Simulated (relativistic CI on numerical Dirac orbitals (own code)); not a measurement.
# Fl20+: q coefficients and field-shift factors

These numbers are calculated, not measured: Dirac-Coulomb-Breit CI, KLI orbitals optimised for each configuration, derivatives by finite differences, unscaled Slater integrals, QED left out (own radial code, finite nucleus).

Configuration list (outside the closed core [Xe] 4f14 5d10 6p6): 5f⁸6s², 5f¹⁰, 5f⁹6s. Levels of other configurations are missing.

With x = (α/α₀)² − 1 an excitation energy changes as ω = ω₀ + qx; K = 2q/ω₀ is the relative enhancement. Terms are leading LS components, so labels can repeat. The field-shift factor is F = δν/δ⟨r²⟩ for the transition from the lowest level.

Lowest level 5f⁸6s² ⁵G6.

```tsv
Level	ω₀ (cm⁻¹)	q (cm⁻¹)	F (GHz/fm²)
5f⁸6s² ⁵D4	6550.1	-3734	-0.68
5f⁸6s² ³P2	24980.0	811.3	5.64
5f⁸6s² ⁷F5	46088.2	57060	41.1
5f⁸6s² ³P0	47259.2	19520	18.2
5f⁸6s² ⁷F6	52275.6	45240	36
5f⁸6s² ⁷F3	52585.0	55860	41.7
5f⁸6s² ⁵D1	63043.3	60240	45.9
5f⁸6s² ⁵D4	65804.8	46190	39.3
5f⁸6s² ³M10	71858.7	46750	41.4
5f⁸6s² ³I7	72302.7	46090	41
5f⁸6s² ³G5	79691.8	49300	44
5f⁸6s² ³K8	80011.6	47460	43.4
5f⁸6s² ³L9	84072.8	48390	44.8
```

At this charge energies of transitions that change n are usually good to better than 1 %, and those within a shell (Δn = 0) to a few per cent. Terms inside the open d or f shell come out 10 to 20 % too wide with unscaled integrals.

Question: Which transition from the lowest level has the largest |K|?

Answer: 5f⁸6s² ⁷F5 at 46088.2 cm⁻¹, K = 2.48.
